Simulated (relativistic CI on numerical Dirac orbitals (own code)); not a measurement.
Level scheme of Fm⁶⁺

Calculated at this level of theory: Dirac-Coulomb-Breit CI, KLI orbitals optimised for each configuration, a model potential for QED, valence Slater integrals scaled by 0.75 (own radial code, finite nucleus).

Configuration list (outside the closed core [Rn]): 5f8.

The lowest level is 5f8 7F_6, with 55 % of that term; Hund's rules for 5f8 give 7F with J = 6, in agreement.

```csv
No.,Configuration,Term,J,E (cm⁻¹),%,Next component (%),jj configuration (%)
1,5f8,7F,6,0.0,55,30 5G,5f7/2^2 (49)
2,5f8,5D,4,4435.1,33,26 7F,5f7/2^2 (63)
3,5f8,7F,5,8997.4,70,18 5G,5f5/2^5 5f7/2^3 (61)
4,5f8,7F,2,10676.7,35,26 5D,5f7/2^2 (48)
5,5f8,7F,3,12136.5,55,23 5D,5f5/2^5 5f7/2^3 (66)
6,5f8,7F,0,14942.4,50,31 5D,5f5/2^4 5f7/2^4 (36)
7,5f8,7F,1,15356.4,58,29 5D,5f5/2^5 5f7/2^3 (57)
8,5f8,7F,6,16912.5,21,17 3K,5f7/2^2 (43)
9,5f8,7F,4,21316.9,37,14 3H,5f5/2^5 5f7/2^3 (30)
10,5f8,5L,10,23715.5,52,33 3M,5f5/2^5 5f7/2^3 (84)
11,5f8,5H,7,24459.0,23,21 3I,5f5/2^5 5f7/2^3 (92)
12,5f8,5D,4,24782.9,42,22 7F,5f5/2^4 5f7/2^4 (56)
13,5f8,5H,5,26293.6,27,16 3H,5f5/2^5 5f7/2^3 (74)
14,5f8,5L,8,27275.5,27,26 3K,5f5/2^5 5f7/2^3 (81)
15,5f8,7F,2,27761.7,45,23 3P,5f5/2^4 5f7/2^4 (47)
16,5f8,5G,3,27921.0,32,20 5H,5f5/2^5 5f7/2^3 (73)
17,5f8,5L,9,28390.0,46,23 5K,5f5/2^5 5f7/2^3 (68)
18,5f8,5L,6,29565.9,20,19 5H,5f5/2^5 5f7/2^3 (60)
19,5f8,5G,2,30513.9,54,28 3F,5f5/2^5 5f7/2^3 (62)
20,5f8,5G,5,30787.6,25,18 5F,5f5/2^5 5f7/2^3 (88)
21,5f8,3H,6,32685.7,26,13 5G,5f5/2^4 5f7/2^4 (47)
22,5f8,5I,7,33199.7,27,20 3K,5f5/2^5 5f7/2^3 (71)
23,5f8,1S,0,33696.4,35,34 3P,5f5/2^4 5f7/2^4 (40)
24,5f8,5F,4,34524.4,31,20 5G,5f5/2^5 5f7/2^3 (47)
25,5f8,3G,5,34734.5,24,24 3H,5f5/2^5 5f7/2^3 (54)
26,5f8,5D,3,35005.3,32,23 5F,5f5/2^5 5f7/2^3 (63)
27,5f8,5H,7,36390.0,39,29 5L,5f5/2^4 5f7/2^4 (85)
28,5f8,5P,2,36528.2,29,25 5D,5f5/2^5 5f7/2^3 (69)
29,5f8,3H,4,37488.3,32,20 5H,5f5/2^5 5f7/2^3 (60)
30,5f8,5L,8,38234.2,37,30 5I,5f5/2^4 5f7/2^4 (67)
31,5f8,5G,6,38240.1,38,28 5H,5f5/2^5 5f7/2^3 (56)
32,5f8,5F,1,38957.8,46,30 3D,5f5/2^5 5f7/2^3 (52)
33,5f8,5F,2,39092.3,28,27 3P,5f5/2^4 5f7/2^4 (47)
34,5f8,5K,8,39362.4,37,25 3K,5f5/2^5 5f7/2^3 (49)
35,5f8,3O,10,39811.5,31,30 5L,5f5/2^4 5f7/2^4 (82)
36,5f8,5L,9,40061.1,36,25 5K,5f5/2^4 5f7/2^4 (66)
37,5f8,5G,4,40139.4,30,19 5I,5f5/2^4 5f7/2^4 (72)
38,5f8,3I,5,40643.9,17,16 5G,5f5/2^5 5f7/2^3 (51)
39,5f8,5H,6,41263.6,45,16 3I,5f5/2^4 5f7/2^4 (73)
40,5f8,3D,3,41336.4,24,19 5D,5f5/2^5 5f7/2^3 (45)
41,5f8,5I,5,41931.0,27,24 5G,5f5/2^4 5f7/2^4 (81)
42,5f8,5H,3,42775.7,41,16 3F,5f5/2^4 5f7/2^4 (65)
43,5f8,5D,3,43308.9,42,23 5G,5f5/2^3 5f7/2^5 (56)
44,5f8,5D,4,43746.8,23,20 5G,5f5/2^4 5f7/2^4 (63)
45,5f8,5K,6,44726.0,26,17 5L,5f5/2^4 5f7/2^4 (59)
```

Energies count from the lowest computed level. Filled j subshells are mostly left out of the jj labels.

The mean weight of the leading LS term, summed over parents, in these 45 levels is 36 %, and that of the leading jj configuration (from the same eigenvectors) 61 %, so jj coupling describes them better and the LS labels are nominal.

One configuration and one scale for all Slater integrals: terms of lower spin can come out thousands of cm⁻¹ low, and their order can be wrong.

LS names give the leading component of a level, which can be under half, so a name can repeat, a term be missing and a line seem to break the LS rules.

Timing: the calculation behind this took 0.25 s of wall time on one thread (processor not recorded).
